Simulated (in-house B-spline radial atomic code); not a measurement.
Radial electron density of Np²⁺, [Rn] 5f5. Computed with a B-spline radial code for spherical atoms: scalar-relativistic (X2C) PBE, spin-polarised, spherical fractional occupations, Fermi nucleus of rms radius 5.74355 fm.

One-electron X2C: radii and densities carry no picture-change correction, so inner-shell <1/r> comes out high (for 1s by about 2 % at Z = 33, 5 % at 54, 10 % at 75, 30 % at 118) and <r> low.

Columns: r (bohr), 4πr²n(r) (electrons per bohr), bar.

```
0.000215    6.782 ##
0.000268    8.924 ##
0.000333     11.6 ###
0.000415    15.04 ####
0.000516    19.33 #####
0.000643    24.75 ######
  0.0008    31.42 ########
0.000996    39.62 #########
 0.00124     49.5 ############
 0.00154    61.02 ###############
 0.00192    74.47 ##################
 0.00239    89.25 #####################
 0.00298    104.9 #########################
  0.0037    119.8 #############################
 0.00461    132.8 ################################
 0.00574    141.7 ##################################
 0.00714    144.7 ###################################
 0.00889      141 ##################################
  0.0111    131.7 ################################
  0.0138    121.6 #############################
  0.0172    117.6 ############################
  0.0214    126.2 ##############################
  0.0266    147.7 ###################################
  0.0331    172.6 #########################################
  0.0412    183.6 ############################################
  0.0513    171.2 #########################################
  0.0638    149.2 ####################################
  0.0794    145.7 ###################################
  0.0989    166.5 ########################################
   0.123    175.1 ##########################################
   0.153    144.7 ###################################
   0.191    110.4 ##########################
   0.237    115.6 ############################
   0.295    127.4 ###############################
   0.368    99.68 ########################
   0.458    58.99 ##############
    0.57    42.61 ##########
   0.709    38.47 #########
   0.883    28.53 #######
     1.1    18.17 ####
    1.37    12.57 ###
     1.7    8.688 ##
    2.12      4.7 #
    2.64    1.816 
    3.28    0.498 
    4.09  0.09453 
    5.09  0.01324 
    6.34 0.001316
```

On this grid the curve has 4 maxima, near 0.00714, 0.0412, 0.123, 0.295 bohr.

The 6p down radial function P(r) = rR(r), positive near the nucleus:

```csv
r (bohr),P
0.000415,0.001033
0.000643,0.00184
0.000996,0.003322
0.00154,0.006071
0.00239,0.01127
0.0037,0.02086
0.00574,0.03819
0.00889,0.06711
0.0138,0.1094
0.0214,0.1534
0.0331,0.1576
0.0513,0.05486
0.0794,-0.1464
0.123,-0.1977
0.191,0.13
0.295,0.277
0.458,-0.2624
0.709,-0.3468
1.1,0.5027
1.7,0.8689
2.64,0.4525
4.09,0.08823
6.34,0.004481
```

Time and hardware: the calculation behind this took 0.53 s on one thread (processor not recorded).
